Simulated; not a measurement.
The numbers below are computed, except where a source is named.
Q: Coulomb parameter of the 5f shell of the einsteinium ion Es2+ in the model configuration [Rn] 5f10 7s1, as a second difference U = [E(n + 0.5) + E(n - 0.5) - 2 E(n)] / (0.5)^2 with all orbitals relaxed. "Bare": the charge of the atom changes with n. "Screened": the 7s shell takes up the change at fixed total charge, which measures U(5f,5f) + U(7s,7s) - 2 U(5f,7s). Level of theory: scalar-relativistic Kohn-Sham, r2SCAN, spin-unpolarised, spherical densities, finite nucleus; meta-GGA in the generalised Kohn-Sham scheme; Fermi nuclear charge, rms radius 5.85 fm (estimated from 0.836 A^(1/3) + 0.57 fm) (a radial shooting solver on a logarithmic mesh with Libxc functionals). Estimate both.

A: U(bare) = 14.795 eV, U(screened by 7s) = 4.213 eV, against the Slater integral F0(5f,5f) = 22.675 eV with frozen orbitals.

Timing: 5 timed runs behind this needed 0.18 to 0.2 s of wall time each (median 0.19 s), on one thread (processor not recorded).
